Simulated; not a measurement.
Bk IV, 94 electrons, occupied as [Rn] 5f7 7p1 (not the ground configuration). Method: scalar-relativistic Kohn-Sham, TASK exchange with Perdew-Wang LDA correlation, spin-polarised, spherical densities, finite nucleus; open shells are filled with parallel spins first (spin-orbit coupling, left out, can overturn this in heavy ions); meta-GGA in the generalised Kohn-Sham scheme; Fermi nuclear charge, rms radius 5.82 fm (estimated from 0.836 A^(1/3) + 0.57 fm); computed with a radial shooting solver on a logarithmic mesh with Libxc functionals.

Normalised radial functions P(r) = r R(r), r in bohr:

```
   r/bohr * 6s up, o 6p up, + 7p up (the largest magnitude, 1.02, reaches the edge; | marks zero, & curves that meet)
 0.000715                             & *
0.0009768                             & *
 0.001345                             &  *
 0.001853                             &  *
 0.002551                             &   *
 0.003485                             +o  *
   0.0048                             +o  *
  0.00661                             +o  *
 0.009103                             |+o*
  0.01244                             |& o
  0.01713                           * |+  o
  0.02358                         *   | +  o
  0.03248                       *     | +  o
  0.04437                         *   |+ o
   0.0611                            &|*
  0.08415                       o   + |      *
   0.1159                       o   + |      *
   0.1583                           * &
    0.218                  *          |  +     o
   0.3002                        *    | +    o
   0.4135                      o    + |           *
   0.5648               o        +    |             *
   0.7779                     *     o +
    1.071  *                          |      +          o
    1.475     *                       |     +                   o
    2.015                 *        +  |                o
    2.775                +         *  |     o
    3.822            +                *o
    5.263                   +         &
    7.191                           + &
    9.903                             &
```

6s up: eigenvalue -95.154 eV, 5 radial nodes at r = 0.0139, 0.0581, 0.150, 0.327, 0.703 bohr, <r> = 1.29 bohr, 90 % of the charge inside 1.83 bohr. 6p up: eigenvalue -60.029 eV, 4 radial nodes at r = 0.0554, 0.157, 0.359, 0.801 bohr, <r> = 1.55 bohr, 90 % of the charge inside 2.20 bohr. 7p up: eigenvalue -19.151 eV, 5 radial nodes at r = 0.0554, 0.157, 0.356, 0.778, 1.85 bohr, <r> = 3.82 bohr, 90 % of the charge inside 5.25 bohr.

Timing: the run behind this needed 0.38 s on one thread of Arm Neoverse V2. The host was shared with other jobs, which can slow a run.
